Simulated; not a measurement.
All-electron atom: Md0.75+ in [Rn] 5f(up 6.5, down 6.5) 7s(up 1, down 0.25) (fractional occupations, a model configuration).

Method: scalar-relativistic Kohn-Sham, PBE, spin-polarised, spherical densities, finite nucleus; Fermi nuclear charge, rms radius 5.89 fm (estimated from 0.836 A^(1/3) + 0.57 fm); computed with a radial shooting solver on a logarithmic mesh with Libxc functionals.

Energy parts (eV):
part                       energy
total                  -968949.76
kinetic                1190491.19
electron-nucleus      -2499725.86
Hartree                 355544.89
exchange-correlation    -15259.98

Orbitals (lengths in bohr, moments of r in powers of bohr; <r^-3> diverges for s and p1/2; r(max) is where P^2 peaks):
orbital  occ.  eigenvalue (eV)      <r>  <r^-3>    r(max)      <r^2>
1s up       1        -146214.7  0.01181       -  0.006776  0.0001988
1s down     1        -146214.7  0.01181       -  0.006776  0.0001988
2s up       1        -28374.47  0.04950       -   0.04154   0.002931
2s down     1        -28374.46  0.04950       -   0.04154   0.002931
2p up       3        -22702.05  0.04751   71460   0.03660   0.002774
2p down     3        -22702.05  0.04751   71460   0.03660   0.002774
3s down     1        -7373.090   0.1281       -    0.1184    0.01883
3s up       1        -7373.090   0.1281       -    0.1184    0.01883
3p down     3        -5831.092   0.1346   17990    0.1237    0.02105
3p up       3        -5831.091   0.1346   17990    0.1237    0.02105
3d up       5        -4681.202   0.1231    1817    0.1016    0.01770
3d down     5        -4681.202   0.1231    1817    0.1016    0.01770
4s up       1        -1977.945   0.2748       -    0.2626    0.08519
4s down     1        -1977.942   0.2748       -    0.2626    0.08519
4p up       3        -1476.238   0.3003    4968    0.2854     0.1023
4p down     3        -1476.234   0.3003    4968    0.2854     0.1023
4d up       5        -1038.003   0.3102   465.5    0.2879     0.1105
4d down     5        -1038.000   0.3102   465.5    0.2879     0.1105
4f up       7        -597.6629   0.2995   107.7    0.2458     0.1040
4f down     7        -597.6605   0.2995   107.7    0.2458     0.1040
5s down     1        -458.6479   0.5561       -    0.5332     0.3457
5s up       1        -458.6463   0.5561       -    0.5332     0.3457
5p down     3        -297.3021   0.6320    1293    0.5982     0.4483
5p up       3        -297.2994   0.6320    1293    0.5982     0.4484
5d up       5        -146.6141   0.7294   101.9    0.6660     0.6042
5d down     5        -146.6133   0.7293   101.9    0.6660     0.6041
6s up       1         -66.8008    1.230       -     1.118      1.692
6s down     1         -66.7709    1.229       -     1.118      1.690
6p up       3         -30.4207    1.586   183.9     1.374      2.849
6p down     3         -30.3091    1.581   185.2     1.373      2.828
5f up     6.5         -10.5039    1.088   12.20    0.8040      1.482
5f down   6.5         -10.4660    1.083   12.24    0.8038      1.465
7s up       1          -8.4297    3.523       -     3.025      14.00
7s down  0.25          -7.9157    3.529       -     3.020      14.07

The highest occupied level is 7s down at -7.916 eV. Spin moment in Bohr magnetons: 0.75.

Cost: the run behind this took 0.48 s on one thread (processor not recorded).
